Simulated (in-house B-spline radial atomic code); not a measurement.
The outermost shell (largest non-relativistic mean radius) with and without relativity; Dirac values are averaged over j. Computed with a radial B-spline atomic code at the basis-set limit: non-relativistic Hartree-Fock and Dirac-Hartree-Fock, averages of the configuration (point nuclei without relativity, finite nuclei with it).

For ions that NIST doesn't list, the configuration is carried over from the isoelectronic series.

```json
{"ion": "B2+", "configuration": "[He] 2s1", "outermost shell": "2s", "radius non-relativistic (bohr)": "1.6361", "radius Dirac (bohr)": "1.6355", "radius change (%)": "-0.034028", "level non-relativistic (eV)": "-37.820", "level Dirac (eV)": "-37.831", "spin-orbit splitting (eV)": "-"}
{"ion": "C2+", "configuration": "[He] 2s2", "outermost shell": "2s", "radius non-relativistic (bohr)": "1.3719", "radius Dirac (bohr)": "1.3713", "radius change (%)": "-0.049719", "level non-relativistic (eV)": "-46.097", "level Dirac (eV)": "-46.118", "spin-orbit splitting (eV)": "-"}
{"ion": "Ne2+", "configuration": "[He] 2s2 2p4", "outermost shell": "2s", "radius non-relativistic (bohr)": "0.82785", "radius Dirac (bohr)": "0.82649", "radius change (%)": "-0.16358", "level non-relativistic (eV)": "-92.883", "level Dirac (eV)": "-93.058", "spin-orbit splitting (eV)": "-"}
{"ion": "Si2+", "configuration": "[Ne] 3s2", "outermost shell": "?", "radius non-relativistic (bohr)": "?", "radius Dirac (bohr)": "?", "radius change (%)": "?", "level non-relativistic (eV)": "?", "level Dirac (eV)": "?", "spin-orbit splitting (eV)": "?"}
{"ion": "V2+", "configuration": "[Ar] 3d3", "outermost shell": "3d", "radius non-relativistic (bohr)": "1.2906", "radius Dirac (bohr)": "1.2968", "radius change (%)": "0.48548", "level non-relativistic (eV)": "-28.990", "level Dirac (eV)": "-28.803", "spin-orbit splitting (eV)": "0.0617"}
{"ion": "Cr2+", "configuration": "[Ar] 3d4", "outermost shell": "3d", "radius non-relativistic (bohr)": "1.1989", "radius Dirac (bohr)": "1.2046", "radius change (%)": "0.4716", "level non-relativistic (eV)": "-30.989", "level Dirac (eV)": "-30.785", "spin-orbit splitting (eV)": "0.08841"}
{"ion": "Mo2+", "configuration": "[Kr] 4d4", "outermost shell": "4d", "radius non-relativistic (bohr)": "1.6981", "radius Dirac (bohr)": "1.7159", "radius change (%)": "1.0511", "level non-relativistic (eV)": "-26.623", "level Dirac (eV)": "-26.217", "spin-orbit splitting (eV)": "0.22923"}
{"ion": "Ba2+", "configuration": "[Kr] 4d10 5s2 5p6", "outermost shell": "5p", "radius non-relativistic (bohr)": "1.9262", "radius Dirac (bohr)": "1.9028", "radius change (%)": "-1.2135", "level non-relativistic (eV)": "-35.971", "level Dirac (eV)": "-36.227", "spin-orbit splitting (eV)": "2.303"}
{"ion": "Eu2+", "configuration": "[Xe] 4f7", "outermost shell": "?", "radius non-relativistic (bohr)": "?", "radius Dirac (bohr)": "?", "radius change (%)": "?", "level non-relativistic (eV)": "?", "level Dirac (eV)": "?", "spin-orbit splitting (eV)": "?"}
{"ion": "Au2+", "configuration": "[Xe] 4f14 5d9", "outermost shell": "?", "radius non-relativistic (bohr)": "?", "radius Dirac (bohr)": "?", "radius change (%)": "?", "level non-relativistic (eV)": "?", "level Dirac (eV)": "?", "spin-orbit splitting (eV)": "?"}
{"ion": "Bi2+", "configuration": "[Xe] 4f14 5d10 6s2 6p1", "outermost shell": "6p", "radius non-relativistic (bohr)": "2.7399", "radius Dirac (bohr)": "2.6428", "radius change (%)": "-3.5461", "level non-relativistic (eV)": "-22.757", "level Dirac (eV)": "-23.291", "spin-orbit splitting (eV)": "2.6119"}
{"ion": "Lv2+", "configuration": "[Rn] 5f14 6d10 7s2 7p2", "outermost shell": "7p", "radius non-relativistic (bohr)": "2.8541", "radius Dirac (bohr)": "2.638", "radius change (%)": "-7.5712", "level non-relativistic (eV)": "-22.730", "level Dirac (eV)": "-24.582", "spin-orbit splitting (eV)": "9.0447"}
```

Problem. Fill in the row of Si2+.

Solution. outermost shell: 3s; radius non-relativistic (bohr): 1.9863; radius Dirac (bohr): 1.982; radius change (%): -0.21323; level non-relativistic (eV): -32.163; level Dirac (eV): -32.23.

Problem. Fill in the row of Eu2+.

Solution. outermost shell: 5p; radius non-relativistic (bohr): 1.6781; radius Dirac (bohr): 1.6326; radius change (%): -2.712; level non-relativistic (eV): -41.700; level Dirac (eV): -43.005; spin-orbit splitting (eV): 4.0739.

Problem. Fill in the row of Au2+.

Solution. outermost shell: 5d; radius non-relativistic (bohr): 1.4588; radius Dirac (bohr): 1.4813; radius change (%): 1.5371; level non-relativistic (eV): -34.728; level Dirac (eV): -33.502; spin-orbit splitting (eV): 1.8106.

Cost: 24 timed runs behind this took 0.02 to 2.2 s of wall time each (median 0.28 s), on one thread (processor not recorded).
